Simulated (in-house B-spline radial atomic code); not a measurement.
Orbital energies and mean radii along the 96-electron series, configuration [Rn] 5f10. The effective charge is n√(-2ε), a non-relativistic measure. Computed with an all-electron radial atomic-structure program (B-spline basis): non-relativistic Hartree-Fock, average of the configuration, point nuclei.

For ions that NIST doesn't list, the configuration is carried over from the isoelectronic series.

This level leaves out relativity, spin-orbit splitting included, which matters for heavy ions.

```
  ion    Z  energy of 5s (Eh)  mean radius of 5s (bohr)  energy of 5d (Eh)  mean radius of 5d (bohr)  energy of 4f (Eh)  mean radius of 4f (bohr)  effective charge of 5s
 Cf2+   98            -12.532                   0.68391            -6.0391                   0.77972            -22.551                   0.31047                  25.032
 Es3+   99            -13.558                   0.67226            -6.8947                   0.76216            -24.254                   0.30505                  26.037
 Fm4+  100            -14.657                   0.66089            -7.8187                   0.74513            -26.051                   0.29983                  27.071
 Md5+  101                  ?                         ?                  ?                         ?                  ?                         ?                       ?
 No6+  102            -17.044                   0.63902            -9.8494                   0.71281            -29.903                   0.28992                  29.192
 Lr7+  103            -18.324                   0.62851            -10.949                   0.69755            -31.951                   0.28521                  30.269
 Rf8+  104                  ?                         ?                  ?                         ?                  ?                         ?                       ?
 Db9+  105            -21.047                   0.60837            -13.305                    0.6688            -36.276                   0.27625                   32.44
Sg10+  106            -22.485                   0.59871            -14.558                   0.65526             -38.55                   0.27199                   33.53
Bh11+  107            -23.973                   0.58933             -15.86                   0.64225            -40.898                   0.26785                  34.622
Hs12+  108             -25.51                   0.58021            -17.209                   0.62975            -43.317                   0.26384                  35.714
Mt13+  109            -27.095                   0.57135            -18.605                   0.61773            -45.807                   0.25995                  36.807
Ds14+  110                  ?                         ?                  ?                         ?                  ?                         ?                       ?
Rg15+  111            -30.404                   0.55436            -21.536                   0.59503            -50.998                   0.25251                   38.99
Cn16+  112            -32.128                   0.54622            -23.069                   0.58431            -53.697                   0.24895                   40.08
Fl18+  114             -35.71                   0.53061             -26.27                   0.56402              -59.3                   0.24213                  42.255
Mc19+  115            -37.569                   0.52312            -27.936                   0.55441            -62.203                   0.23886                  43.341
Lv20+  116            -39.471                   0.51583            -29.646                   0.54513            -65.174                   0.23568                  44.425
Ts21+  117            -41.417                   0.50874              -31.4                   0.53617            -68.212                   0.23258                  45.507
Og22+  118            -43.407                   0.50183            -33.197                   0.52751            -71.316                   0.22956                  46.587
```

(1) Fill in the row of Md5+.

(2) Fill in the row of Rf8+.

(3) Fill in the row of Ds14+.

(4) How does the screening of 5s change?

## Answers

(1) energy of 5s (Eh): -15.82; mean radius of 5s (bohr): 0.64981; energy of 5d (Eh): -8.805; mean radius of 5d (bohr): 0.72867; energy of 4f (Eh): -27.936; mean radius of 4f (bohr): 0.29479; effective charge of 5s: 28.125.

(2) energy of 5s (Eh): -19.659; mean radius of 5s (bohr): 0.6183; energy of 5d (Eh): -12.101; mean radius of 5d (bohr): 0.68289; energy of 4f (Eh): -34.076; mean radius of 4f (bohr): 0.28066; effective charge of 5s: 31.352.

(3) energy of 5s (Eh): -28.726; mean radius of 5s (bohr): 0.56274; energy of 5d (Eh): -20.048; mean radius of 5d (bohr): 0.60616; energy of 4f (Eh): -48.368; mean radius of 4f (bohr): 0.25618; effective charge of 5s: 37.899.

(4) Z less the effective charge goes from 72.97 at Z = 98 to 71.41 at Z = 118.

Timing: 20 timed runs behind this needed 0.1 to 0.16 s of wall time each (median 0.14 s), on one thread (processor not recorded).
